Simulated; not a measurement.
Results of a calculation; reference values are marked as such.
All-electron atom: Rn2+ in [Hg] 6p4.

Level of theory: scalar-relativistic Kohn-Sham, SCAN, spin-polarised, spherical densities, finite nucleus; open shells are filled with parallel spins first (spin-orbit coupling, left out, can overturn this in heavy ions); meta-GGA in the generalised Kohn-Sham scheme; Fermi nuclear charge, rms radius 5.6915 fm (a radial shooting solver on a logarithmic mesh with Libxc functionals).

Energy parts (hartree):
part                       energy
total                 -23549.8534
kinetic                26987.1861
electron-nucleus      -59007.1302
Hartree                 8890.5774
exchange-correlation    -420.4867

Orbitals (lengths in bohr, moments of r in powers of bohr; <r^-3> diverges for s and p1/2):
[
 {"orbital": "1s up", "occ.": "1", "eigenvalue (hartree)": "-3626.603", "<r^4>": "2.786e-07", "<r>": "0.01504", "<r^-3>": "-", "<1/r>": "109.2"},
 {"orbital": "1s down", "occ.": "1", "eigenvalue (hartree)": "-3626.602", "<r^4>": "2.786e-07", "<r>": "0.01504", "<r^-3>": "-", "<1/r>": "109.2"},
 {"orbital": "2s up", "occ.": "1", "eigenvalue (hartree)": "-662.2196", "<r^4>": "0.00003933", "<r>": "0.06323", "<r^-3>": "-", "<1/r>": "25.73"},
 {"orbital": "2s down", "occ.": "1", "eigenvalue (hartree)": "-662.2185", "<r^4>": "0.00003933", "<r>": "0.06323", "<r^-3>": "-", "<1/r>": "25.73"},
 {"orbital": "2p up", "occ.": "3", "eigenvalue (hartree)": "-561.6700", "<r^4>": "0.00003378", "<r>": "0.05799", "<r^-3>": "35870", "<1/r>": "22.18"},
 {"orbital": "2p down", "occ.": "3", "eigenvalue (hartree)": "-561.6683", "<r^4>": "0.00003378", "<r>": "0.05799", "<r^-3>": "35870", "<1/r>": "22.18"},
 {"orbital": "3s up", "occ.": "1", "eigenvalue (hartree)": "-163.5029", "<r^4>": "0.001396", "<r>": "0.1630", "<r^-3>": "-", "<1/r>": "9.529"},
 {"orbital": "3s down", "occ.": "1", "eigenvalue (hartree)": "-163.5016", "<r^4>": "0.001396", "<r>": "0.1630", "<r^-3>": "-", "<1/r>": "9.529"},
 {"orbital": "3p up", "occ.": "3", "eigenvalue (hartree)": "-134.9301", "<r^4>": "0.001598", "<r>": "0.1659", "<r^-3>": "8481", "<1/r>": "8.511"},
 {"orbital": "3p down", "occ.": "3", "eigenvalue (hartree)": "-134.9285", "<r^4>": "0.001598", "<r>": "0.1659", "<r^-3>": "8481", "<1/r>": "8.511"},
 {"orbital": "3d up", "occ.": "5", "eigenvalue (hartree)": "-107.4439", "<r^4>": "0.001233", "<r>": "0.1507", "<r^-3>": "993.8", "<1/r>": "7.945"},
 {"orbital": "3d down", "occ.": "5", "eigenvalue (hartree)": "-107.4421", "<r^4>": "0.001233", "<r>": "0.1507", "<r^-3>": "993.8", "<1/r>": "7.945"},
 {"orbital": "4s up", "occ.": "1", "eigenvalue (hartree)": "-39.81325", "<r^4>": "0.02945", "<r>": "0.3565", "<r^-3>": "-", "<1/r>": "4.122"},
 {"orbital": "4s down", "occ.": "1", "eigenvalue (hartree)": "-39.81142", "<r^4>": "0.02945", "<r>": "0.3565", "<r^-3>": "-", "<1/r>": "4.121"},
 {"orbital": "4p up", "occ.": "3", "eigenvalue (hartree)": "-30.41811", "<r^4>": "0.03993", "<r>": "0.3812", "<r^-3>": "2142", "<1/r>": "3.683"},
 {"orbital": "4p down", "occ.": "3", "eigenvalue (hartree)": "-30.41651", "<r^4>": "0.03993", "<r>": "0.3812", "<r^-3>": "2142", "<1/r>": "3.683"},
 {"orbital": "4d up", "occ.": "5", "eigenvalue (hartree)": "-20.04171", "<r^4>": "0.05224", "<r>": "0.3986", "<r^-3>": "225.6", "<1/r>": "3.319"},
 {"orbital": "4d down", "occ.": "5", "eigenvalue (hartree)": "-20.03938", "<r^4>": "0.05223", "<r>": "0.3986", "<r^-3>": "225.6", "<1/r>": "3.319"},
 {"orbital": "4f up", "occ.": "7", "eigenvalue (hartree)": "-8.77697", "<r^4>": "0.07206", "<r>": "0.4072", "<r^-3>": "47.95", "<1/r>": "2.950"},
 {"orbital": "4f down", "occ.": "7", "eigenvalue (hartree)": "-8.77357", "<r^4>": "0.07204", "<r>": "0.4072", "<r^-3>": "47.96", "<1/r>": "2.951"},
 {"orbital": "5s up", "occ.": "1", "eigenvalue (hartree)": "-8.26076", "<r^4>": "0.6234", "<r>": "0.7701", "<r^-3>": "-", "<1/r>": "1.784"},
 {"orbital": "5s down", "occ.": "1", "eigenvalue (hartree)": "-8.25942", "<r^4>": "0.6251", "<r>": "0.7707", "<r^-3>": "-", "<1/r>": "1.782"},
 {"orbital": "5p down", "occ.": "3", "eigenvalue (hartree)": "-5.52445", "<r^4>": "1.053", "<r>": "0.8704", "<r^-3>": "441.7", "<1/r>": "1.541"},
 {"orbital": "5p up", "occ.": "3", "eigenvalue (hartree)": "-5.52341", "<r^4>": "1.057", "<r>": "0.8703", "<r^-3>": "442.6", "<1/r>": "1.542"},
 {"orbital": "5d up", "occ.": "5", "eigenvalue (hartree)": "-2.46276", "<r^4>": "2.800", "<r>": "1.075", "<r^-3>": "34.60", "<1/r>": "1.223"},
 {"orbital": "5d down", "occ.": "5", "eigenvalue (hartree)": "-2.45591", "<r^4>": "2.699", "<r>": "1.070", "<r^-3>": "34.84", "<1/r>": "1.228"},
 {"orbital": "6s up", "occ.": "1", "eigenvalue (hartree)": "-1.54176", "<r^4>": "20.21", "<r>": "1.827", "<r^-3>": "-", "<1/r>": "0.7067"},
 {"orbital": "6s down", "occ.": "1", "eigenvalue (hartree)": "-1.47034", "<r^4>": "19.22", "<r>": "1.801", "<r^-3>": "-", "<1/r>": "0.7198"},
 {"orbital": "6p up", "occ.": "3", "eigenvalue (hartree)": "-0.96164", "<r^4>": "45.50", "<r>": "2.228", "<r^-3>": "59.39", "<1/r>": "0.5694"},
 {"orbital": "6p down", "occ.": "1", "eigenvalue (hartree)": "-0.88720", "<r^4>": "48.50", "<r>": "2.250", "<r^-3>": "58.86", "<1/r>": "0.5656"}
]

The highest occupied level is 6p down at -24.142 eV. Spin moment in Bohr magnetons: 2. For comparison, the ionisation energy in NIST's Atomic Spectra Database is 29 eV (semi-empirical). In exact Kohn-Sham theory the highest level is minus the ionisation energy, but local and semilocal functionals leave it too shallow, through self-interaction and a potential that decays too fast; potentials with the right tail come closer. The spin density at the nucleus is -18.68 e/bohr^3 (1s -0.73, 2s 0.28, 3s 1.49, 4s 2.38, 5s 8.23, 6s -30.32). The electron density at the nucleus is 4.092e+06 e/bohr^3 (large components only). Summed over all electrons, <r^2> = 55.74 bohr^2, which gives a Langevin (diamagnetic) susceptibility term of -44.1 x 10^-6 cm^3/mol. The density falls to 0.001 e/bohr^3 at r = 3.99 bohr.

Run time: the run behind this took 0.45 s on one thread (processor not recorded).
